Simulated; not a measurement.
Relaxation of the cluster Si₃C with RKS r2SCAN-D4/def2-TZVP.

```sh
$ dft run in.yaml --threads 4 --pin off --events-out ev --progress --plain --max-ram 3916MiB
```

```yaml
crystal:
  periodic: [false, false, false]
  atoms:
    - {symbol: Si, position_ang: [-0.248050, -1.918450, 1.923030]}
    - {symbol: Si, position_ang: [0.284010, 2.075010, -2.067070]}
    - {symbol: Si, position_ang: [0.070630, 0.537420, -0.546210]}
    - {symbol: C, position_ang: [-0.106600, -0.693980, 0.690250]}
basis:
  gaussian: {orbitals: def2-TZVP}
hamiltonian: {xc: r2scan, dispersion: d4}
scf: {lower_state_search: "off"}
output: {orbitals: {seedname: orbitals}}
relax: {f_tol: 0.02, max_steps: 100}
```

Run time 35 s (4 threads of Arm Neoverse V2 on a shared host).

Positions (Å) and forces (eV/Å) at steps 1, 2, 3, 4 of 4:

```xyz
4
step=1 energy=-24661.8034 eV
Si   -0.248   -1.918    1.923    0.117    1.024   -1.033
Si    0.284    2.075   -2.067    0.063    0.455   -0.454
Si    0.071    0.537   -0.546   -0.220   -1.545    1.552
C    -0.107   -0.694    0.690    0.040    0.065   -0.066
4
step=2 energy=-24661.8838 eV
Si   -0.246   -1.900    1.904    0.057    0.496   -0.500
Si    0.284    2.078   -2.070    0.018    0.131   -0.133
Si    0.068    0.516   -0.524   -0.101   -0.701    0.708
C    -0.106   -0.694    0.691    0.026    0.074   -0.075
4
step=3 energy=-24661.9045 eV
Si   -0.244   -1.879    1.882   -0.007   -0.056    0.056
Si    0.282    2.070   -2.064    0.003    0.024   -0.026
Si    0.066    0.500   -0.505    0.008    0.061   -0.057
C    -0.105   -0.690    0.687   -0.004   -0.029    0.027
4
step=4 energy=-24661.9049 eV
Si   -0.245   -1.882    1.885    0.000    0.001   -0.001
Si    0.283    2.073   -2.067    0.000   -0.004    0.001
Si    0.067    0.501   -0.506   -0.002    0.003    0.004
C    -0.105   -0.692    0.688    0.002    0.000   -0.003
```

The restricted singlet is unstable towards broken spin symmetry in Hartree–Fock (as tested in another run); at r2SCAN-D4/def2-TZVP this wasn't settled. An occupied level of the charge 0 singlet lies above an empty one (by up to 0.17 eV), so this SCF solution is probably not the lowest. Another isomer (triplet) lies 1.09 eV lower at PBE0-D4/def2-TZVP; other spin states weren't run for this one.
